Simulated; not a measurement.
Reactions of CH3FIIn, SMILES `F[CH2][InH][I]`.

Gas-phase electronic energies from the program, PBE0-D4/def2-TZVP geometries. CCSD(T)/CBS is the MP2 limit (def2-TZVPP, def2-QZVPP) plus CCSD(T) − MP2 in def2-TZVPP, frozen cores. This one scheme is used for every species. Functionals use def2-TZVPP. def2 core potentials past Kr. For Br, Ga, I, In outer-core shells are correlated without core-valence functions, which leaves a few kJ/mol of doubt a bond. Scalar relativity is left out up to krypton. One conformer a species, not always the lowest.

```
                                                                     reaction  B2PLYP (kJ/mol)
`F[CH2][InH][I]` + `[CH3][GaH][CH2]O` → `O[CH2][InH][I]` + `[CH3][GaH][CH2]F`              -11
                    `F[CH2][InH][I]` + `FCOCCCl` → `[Cl][InH][I]` + `FCCCOCF`             -189
                                `F[CH2][InH][I]` + HBr → `FCBr` + `[InH2][I]`               18
                               `F[CH2][InH][I]` + HCl → `[Cl][InH][I]` + `CF`             -155
                                `F[CH2][InH][I]` + H–F → `[F][InH][I]` + `CF`             -103
                                   `F[CH2][InH][I]` + H₂ → `[InH2][I]` + `CF`              -56
                                          `F[CH2][InH][I]` → `[F][InH][CH2]I`               14
                      `F[CH2][InH][I]` + `OC(O)F` → `[F][InH][I]` + `OC(O)CF`             -106
                                       `F[CH2][InH][I]` → `[CH3][In]([F])[I]`             -187
                              `F[CH2][InH][I]` + H₂O → `O[CH2][InH][I]` + H–F               -1
```

(1) Give the CCSD(T)/CBS values in the same order. (Best estimate.)

Largest T1 diagnostic: 0.014, for `[F][InH][I]`.

Answers

(1) The calculation gave: -12, -191, 23, -153, -95, -50, 3, -112, -192, -7 kJ/mol.

Wall times of runs on species here (2 to 12 atoms): CCSD(T)/def2-QZVPP single point (6 runs), 0.15 to 16 s each on 2 threads; PBE0-D4/def2-TZVP vibrational analysis (17 runs), 0.15 s to 3.7 min each on 2 to 4 threads. They ran on various AMD EPYC, Arm Neoverse and Intel Xeon processors (where recorded). Some hosts were shared, and the program was a development build.
